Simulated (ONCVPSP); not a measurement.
# B ONCV: all-electron and pseudo phase curves

```json
{"Element": "B (Z = 5)", "Generator": "ONCVPSP 4.0.1", "Type": "optimised norm-conserving Vanderbilt (ONCV)", "Functional": "PW91", "Relativity": "scalar-relativistic", "Frozen core": "[He]", "Valence charge": "3", "Reference configuration": "2s2 2p1", "Partial waves": "2s: rc 1.70 bohr, ncon 3, nbas 8, qcut 4.7 1/bohr, 2 projectors, debl 1.9 Ha; 2p: rc 3.95 bohr, ncon 4, nbas 7, qcut 3.6 1/bohr, 2 projectors, debl 0.6 Ha; d scattering state at 0.24 Ha: rc 3.80 bohr, ncon 5, nbas 9, qcut 2.4 1/bohr, 2 projectors, debl 2.6 Ha", "Local potential": "polynomial inside 1.05 bohr (lpopt 4, dvloc0 4 Ha)", "Core correction": "Teter function, fcfact 5.25, rcfact 1.65"}
```

The phase is arctan(r·R′/R) of the radial function R(r), unwrapped; energies in Ha, scanned from -2 to 5 Ha. A pole is an energy at which the radial function vanishes at the test radius. The pseudo phase is shifted by a multiple of π to meet the all-electron one at the reference energy, and phase errors are pseudo minus all-electron; the curves can meet again beyond the range given. Levels narrower than the energy grid can be missing from the lists of poles.

| channel | radius (bohr) | reference energy (Ha) | poles, all-electron | poles, pseudo | unbroken range about the reference energy with phases within 0.05 rad | phase error 1 Ha above the reference energy (rad) |
| --- | --- | --- | --- | --- | --- | --- |
| s | 1.73 | -0.35 | 1.16 | 1.16 | below 3.7 | -0.000 |
| p | 4.02 | -0.13 | -0.08, 0.87, 2.46, 4.70 | -0.08, 0.88, 2.78 | below 1.3 | +0.002 |
| d | 3.85 | 0.24 | 0.68, 2.09, 4.22 | 0.82, 2.34, 4.09 | below 0.6 | +1.739 |

Phases in the p channel:

| E (Ha) | all-electron | pseudo |
| --- | --- | --- |
| -1.98 | 1.426 | 1.426 |
| -1.62 | 1.408 | 1.408 |
| -1.26 | 1.381 | 1.381 |
| -0.90 | 1.335 | 1.335 |
| -0.54 | 1.228 | 1.228 |
| -0.18 | -0.480 | -0.480 |
| 0.18 | -2.485 | -2.483 |
| 0.54 | -4.489 | -4.489 |
| 0.90 | -4.725 | -4.723 |
| 1.26 | -4.947 | -4.917 |
| 1.62 | -7.263 | -6.726 |
| 1.98 | -7.736 | -7.671 |
| 2.34 | -7.831 | -7.787 |
| 2.70 | -7.899 | -7.844 |
| 3.06 | -8.009 | -7.891 |
| 3.42 | -9.246 | -7.952 |
| 3.78 | -10.817 | -8.116 |
| 4.14 | -10.928 | -10.228 |
| 4.50 | -10.976 | -10.836 |
| 4.86 | -11.012 | -10.925 |

The ONCVPSP run behind this took 3.4 s on one thread (processor not recorded).
